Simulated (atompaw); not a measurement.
# Pseudopotential generation for gallium (Ga): PAW (atompaw), PBE, scalar-relativistic.

```json
{
 "Element": "Ga (Z = 31)",
 "Generator": "atompaw 4.2.0.5",
 "Type": "PAW",
 "Functional": "PBE",
 "Relativity": "scalar-relativistic",
 "Frozen core": "[Ar]",
 "Valence charge": "13",
 "Reference configuration": "3d10 4s2 4p1",
 "Partial waves": "4s (bound): rc 2.30 bohr; 4s channel at 3.55 Ry: rc 1.50 bohr; 4p (bound): rc 2.30 bohr; 4p channel at 4.55 Ry: rc 2.30 bohr; 3d (bound): rc 0.80 bohr; 3d channel at -0.5 Ry: rc 0.80 bohr",
 "Local potential": "vpsmatchnc scheme with l = 3 at 0 Ry, radius 1.55 bohr",
 "Core correction": "smooth core density matched at 2.10 bohr",
 "Augmentation charge": "sinc compensation charge, radius 2.00 bohr; PAW radius 2.30 bohr; waves and projectors: custom rrkj vanderbiltortho"
}
```

All-electron outer shells of the reference configuration (PBE, scalar-relativistic, ld1.x):

| shell | level (eV) | outermost node (bohr) | outermost maximum (bohr) |
| --- | --- | --- | --- |
| 3s | -148.13 | 0.27 | 0.56 |
| 3p | -98.86 | 0.24 | 0.56 |
| 3d | -19.15 | – | 0.53 |
| 4s | -8.95 | 0.81 | 1.90 |
| 4p | -2.58 | 0.87 | 2.53 |

Problem. Does this generation succeed?

Solution. No. atompaw 4.2.0.5 stopped with "atompaw: The overlap operator has at least one negative eigenvalue!": the overlap operator built from these waves and projectors is not positive definite.

Run time: the atompaw run behind this lasted 5.2 s of wall time on one thread (processor not recorded).
